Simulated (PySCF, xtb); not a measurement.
Si(Cl)2(I)(Me) (CH3Cl2ISi), SMILES C[Si](Cl)(Cl)I.

GFN2-xTB (xtb) at its own geometry gives an orbital gap of 5.87 eV and a dipole moment of 5.20 D.

The structure is a stationary point at B3LYP-D3(BJ)/def2-SVP. The def2 effective core potentials stand for the cores of I; spin–orbit coupling is left out.

### Question
What does B3LYP/def2-TZVP (PySCF) give? (The exact figures need the calculation; the answer reports its results.)

### Answer
gap 6.36 eV (levels -7.68 and -1.32 eV), dipole 1.87 D.
